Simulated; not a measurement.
Initial-state core-level shifts of neutral hassium when its valence configuration changes from [Rn] 5f14 6d6 7s2. All-electron calculation, Dirac Kohn-Sham, PBE, spin-unpolarised, spherical densities, finite nucleus; open shells are shared between the two j in proportion to 2j + 1; Fermi nuclear charge, rms radius 5.97 fm (estimated from 0.836 A^(1/3) + 0.57 fm). Program: a radial shooting solver on a logarithmic mesh with Libxc functionals. Shifts are changes of the shell-averaged eigenvalues in eV (positive: less bound); the change of the density at the nucleus, which sets a Mossbauer isomer shift, is in e/bohr^3, on a base of 2.46e+07.

| valence | 3s | 4f | 5d | 6p | density at nucleus |
|---|---|---|---|---|---|
| 5f14 6d8 | +2.497 | +2.482 | +2.508 | +2.244 | -1966 |
| 5f13 6d8 7s1 | -6.831 | -6.680 | -5.320 | -1.368 | -391 |
| 5f11 6d10 7s1 | -23.940 | -23.357 | -18.838 | -6.359 | +932 |
| 5f13 6d7 7s2 | -8.336 | -8.174 | -6.820 | -2.702 | +695 |
| 5f14 6d7 7s1 | +1.340 | +1.331 | +1.343 | +1.199 | -1027 |
| 5f14 6d6 7s1 7p1 | -2.043 | -2.048 | -2.042 | -2.041 | -868 |
| 5f13 6d6 7s2 7p1 | -12.165 | -11.993 | -10.633 | -6.306 | +994 |
| 5f14 6d6.5 7s1.5 | +0.692 | +0.688 | +0.693 | +0.618 | -525 |
| 5f12 6d8 7s2 | -16.918 | -16.556 | -13.693 | -5.342 | +1404 |

Cost: 10 timed runs behind this took 0.2 to 0.22 s of wall time each (median 0.2 s), on one thread (processor not recorded).
